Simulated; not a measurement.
Values are calculated unless marked as measured or tabulated.
Species: the cadmium ion Cd4+. Configuration: [Kr] 4d8.

Code: a radial shooting solver on a logarithmic mesh with Libxc functionals. Model: Dirac Kohn-Sham, exchange-only PBE, spin-unpolarised, spherical densities, point nucleus; open shells fill j = l - 1/2 first.

Energy parts (hartree):
total: -5589.31929
kinetic: 5863.85133
electron-nucleus: -13478.66789
Hartree: 2176.02971
exchange: -150.53244

Orbitals (lengths in bohr, moments of r in powers of bohr; r(max) is where P^2 peaks; r(90%) holds 90 % of the orbital's charge):
| orbital | occ. | eigenvalue (hartree) | <r^2> | r(max) | r(90%) | <r> | small-component weight |
|---|---|---|---|---|---|---|---|
| 1s1/2 | 2 | -976.2389 | 0.001250 | 0.01967 | 0.0546 | 0.03040 | 3.10e-02 |
| 2s1/2 | 2 | -146.5855 | 0.02037 | 0.1114 | 0.203 | 0.1313 | 6.51e-03 |
| 2p1/2 | 2 | -136.6015 | 0.01520 | 0.08596 | 0.182 | 0.1112 | 6.53e-03 |
| 2p3/2 | 4 | -129.5274 | 0.01652 | 0.09031 | 0.189 | 0.1164 | 6.25e-03 |
| 3s1/2 | 2 | -28.91390 | 0.1468 | 0.3240 | 0.528 | 0.3581 | 1.85e-03 |
| 3p1/2 | 2 | -24.91475 | 0.1420 | 0.3104 | 0.526 | 0.3494 | 1.79e-03 |
| 3p3/2 | 4 | -23.65092 | 0.1508 | 0.3204 | 0.542 | 0.3604 | 1.72e-03 |
| 3d3/2 | 4 | -16.57604 | 0.1317 | 0.2640 | 0.526 | 0.3325 | 1.60e-03 |
| 3d5/2 | 6 | -16.31909 | 0.1343 | 0.2669 | 0.531 | 0.3361 | 1.58e-03 |
| 4s1/2 | 2 | -5.80250 | 0.8583 | 0.7933 | 1.26 | 0.8711 | 4.87e-04 |
| 4p1/2 | 2 | -4.50625 | 0.9754 | 0.8248 | 1.36 | 0.9244 | 4.31e-04 |
| 4p3/2 | 4 | -4.28462 | 1.036 | 0.8488 | 1.40 | 0.9528 | 4.10e-04 |
| 4d3/2 | 4 | -2.26397 | 1.555 | 0.9505 | 1.77 | 1.151 | 2.83e-04 |
| 4d5/2 | 4 | -2.23357 | 1.587 | 0.9597 | 1.79 | 1.163 | 2.78e-04 |
| 5s1/2 | 0 | -1.60310 | 5.164 | 1.965 | 3.07 | 2.151 | 9.75e-05 |
| 5p1/2 | 0 | -1.29160 | 6.523 | 2.205 | 3.45 | 2.416 | 7.92e-05 |
| 5p3/2 | 0 | -1.25990 | 6.823 | 2.263 | 3.53 | 2.472 | 7.65e-05 |

The highest occupied level is 4d5/2 at -60.779 eV. The density falls to 0.001 e/bohr^3 at r = 2.88 bohr. For comparison, the ionisation energy in NIST's Atomic Spectra Database is 68 eV (theoretical). In exact Kohn-Sham theory the highest level is minus the ionisation energy, but local and semilocal functionals leave it too shallow, through self-interaction and a potential that decays too fast; potentials with the right tail come closer.

Beside tabulated values, note that spin-unpolarised runs miss the spin-polarisation part of the exchange energy of open shells.

Time and hardware: the run behind this needed 0.18 s (wall time) on one thread (processor not recorded).
